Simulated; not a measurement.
The gradient vanishes at this geometry of Li(OH) (point group C∞v).

```xyz
3

Li    -0.8859    -0.7626    -0.7148
O      0.1358     0.1165     0.1092
H      0.7501     0.6462     0.6056
```
Charge 0, spin multiplicity 1.

Minimum or saddle, according to r2SCAN/def2-TZVP, unrestricted?

Minimum. Modes (cm⁻¹): 381, 381, 962, 3992. No other multiplicity that converged ends lower. At this point <S²> = 0.00.
